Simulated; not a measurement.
Consider the redistribution: `C[Si](O)(O)O` + `C[SiH](O)O[SiH3]` → `C[SiH](O)O[Si](C)(O)O` + silanol.

Computed with an electronic-structure code on PBE0-D4/def2-TZVP structures; ΔE is electronic, products minus reactants. CCSD(T)/CBS adds triple-zeta CCSD(T) − MP2 to the extrapolated MP2 energy (def2 sets, frozen cores). Functionals use def2-TZVPP. B3LYP here is the variant with VWN-RPA as its local correlation; programs differ in this. One conformer a species, not always the lowest.

`C[Si](O)(O)O`:

Z-matrix (Å, degrees):
```
C
Si 1 1.847
H 1 1.092 2 110.3
H 1 1.092 2 110.9 3 120.0
H 1 1.093 2 111.2 3 -119.5
O 2 1.639 1 113.1 3 -57.4
O 2 1.647 1 112.4 3 -174.5
O 2 1.637 1 105.6 3 62.1
H 6 0.958 2 116.0 1 -107.2
H 7 0.958 2 117.9 1 -59.1
H 8 0.959 2 116.8 1 -166.6
```

`C[SiH](O)O[SiH3]`:

```xyz
13

C     0.806   -1.499   -0.895
Si    0.112    0.209   -1.026
O     1.393    1.236   -0.938
O    -0.960    0.501    0.177
Si   -1.151    0.605    1.796
H     1.493   -1.699   -1.721
H     0.010   -2.246   -0.922
H     1.358   -1.621    0.041
H    -0.642    0.434   -2.285
H     1.234    2.165   -1.106
H    -0.355   -0.444    2.488
H    -2.589    0.420    2.112
H    -0.710    1.939    2.281
```

`C[SiH](O)O[Si](C)(O)O`:

```xyz
18

C    -0.970    1.382    1.936
Si   -1.152    1.220    0.096
O    -2.714    1.346   -0.390
O    -0.552   -0.230   -0.369
Si    0.784   -1.163   -0.474
C     1.981   -0.428   -1.669
O     0.281   -2.671   -0.883
O     1.555   -1.288    0.965
H    -1.532    0.602    2.458
H    -1.331    2.353    2.284
H     0.080    1.280    2.222
H    -0.451    2.304   -0.632
H    -3.362    0.774    0.024
H     2.336    0.542   -1.313
H     2.848   -1.080   -1.798
H     1.514   -0.279   -2.646
H    -0.527   -2.729   -1.394
H     1.212   -1.935    1.583
```

`O[SiH3]`:

Z-matrix (Å, degrees):
```
Si
O 1 1.648
H 1 1.489 2 111.7
H 1 1.489 2 111.7 3 120.9
H 1 1.481 2 105.9 3 -119.6
H 2 0.957 1 117.9 3 -60.5
```

| level | ΔE (kJ/mol) | difference from CCSD(T)/CBS |
| --- | --- | --- |
| PBE-D4 | 1.9 | -0.6 |
| r2SCAN-D4 | 2.6 | 0.1 |
| PBE0-D4 | 2.0 | -0.5 |
| B3LYP-D4 | 1.7 | -0.8 |
| ωB97X-V | 2.5 | 0.0 |
| ωB97M-V | 2.4 | -0.1 |
| B2PLYP | 4.1 | 1.6 |
| PBE | 4.3 | 1.8 |
| r2SCAN | 3.9 | 1.4 |
| PBE0 | 4.4 | 1.9 |
| B3LYP | 5.0 | 2.5 |
| HF/def2-TZVPP | 5.2 | 2.7 |
| MP2/def2-TZVPP | 2.8 | 0.3 |
| SCS-MP2/def2-TZVPP | 3.1 | 0.6 |
| CCSD/def2-TZVPP | 2.9 | 0.4 |
| CCSD(T)/def2-TZVPP | 2.3 | -0.2 |
| HF/def2-QZVPP | 5.0 | 2.5 |
| MP2/def2-QZVPP | 2.9 | 0.4 |
| SCS-MP2/def2-QZVPP | 3.2 | 0.7 |
| HF/CBS(def2) | 5.0 | 2.5 |
| MP2/CBS(def2) | 3.0 | 0.5 |
| CCSD/CBS(def2) | 3.1 | 0.6 |
| CCSD(T)/CBS | 2.5 | 0 |

Largest T1 diagnostic among the species: 0.011.

The D4 term adds −3.3 kJ/mol with B3LYP and −2.4 kJ/mol with PBE0; it sums over pairs of atoms, weighted by their polarisabilities, and B3LYP, whose exchange is more repulsive, gets the larger term.

CCSD(T)/CBS has its own doubt, a few kJ/mol and more with outer-core shells, so smaller differences from it don't rank the levels.

Wall-clock times of runs on species here (6 to 18 atoms): PBE-D4/def2-TZVPP single point (4 runs), 1.1 to 3.3 s each on 2 to 4 threads, plus one NVIDIA H100 GPU for 2 of the runs; r2SCAN-D4/def2-TZVPP single point (4 runs), 2 to 3.5 s each on 2 to 4 threads, plus one NVIDIA H100 GPU for 2 of the runs; B3LYP-D4/def2-TZVPP single point (4 runs), 1.2 to 4.4 s each on 2 to 4 threads, plus one NVIDIA H100 GPU for 2 of the runs; wB97M-V/def2-TZVPP single point (4 runs), 3.9 to 8 s each on 2 to 4 threads, plus one NVIDIA H100 GPU for 2 of the runs; CCSD(T)/def2-TZVPP single point (4 runs), 5.5 to 60 s each on 2 to 4 threads, plus one NVIDIA H100 GPU for 2 of the runs; PBE0-D4/def2-TZVP vibrational analysis (2 runs), 22 to 68 s each on 2 to 4 threads. The processor was AMD EPYC 7R13 (where recorded). Some hosts and some GPUs were shared, and the program was a development build.
